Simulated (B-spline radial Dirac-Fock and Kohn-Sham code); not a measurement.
Model: Dirac-Fock orbitals of the configuration average with a finite nucleus. Program: a radial B-spline solver.

**Question.** This computed X-ray form factor belongs to an atom or ion in its tabulated ground configuration. Which?

```tsv
sin θ/λ (Å⁻¹)	f₀
0.05	4.993
0.1	4.973
0.15	4.940
0.4	4.599
0.45	4.502
0.9	3.423
1.4	2.362
2.5	1.427
4	0.997
```

**Answer.** Ca¹⁵⁺, with 5 electrons in [He] 2s2 2p1. f₀ tends to the number of electrons as s goes to zero, which the first rows give only roughly, and the rate of fall reflects the nuclear charge, 20.

**Question.** This computed X-ray form factor belongs to an atom or ion in its tabulated ground configuration. Which?

| sin θ/λ (Å⁻¹) | f₀ |
| --- | --- |
| 0.25 | 43.267 |
| 0.35 | 42.582 |
| 0.6 | 40.037 |
| 0.7 | 38.750 |
| 0.8 | 37.350 |
| 1.2 | 31.206 |
| 2.5 | 16.969 |
| 3 | 14.508 |
| 5 | 8.087 |

**Answer.** Lr⁵⁹⁺, with 44 electrons in [Kr] 4d8. f₀ tends to the number of electrons as s goes to zero, which the first rows give only roughly, and the rate of fall reflects the nuclear charge, 103.

**Question.** This computed X-ray form factor belongs to an atom or ion in its tabulated ground configuration. Which?

```csv
sin θ/λ (Å⁻¹),f₀
0.05,31.986
0.15,31.875
0.25,31.656
0.7,29.479
0.9,28.034
1.2,25.570
1.4,23.851
1.8,20.511
2,18.966
```

**Answer.** Am⁶³⁺, with 32 electrons in [Ar] 3d10 4s2 4p2. f₀ tends to the number of electrons as s goes to zero, which the first rows give only roughly, and the rate of fall reflects the nuclear charge, 95.
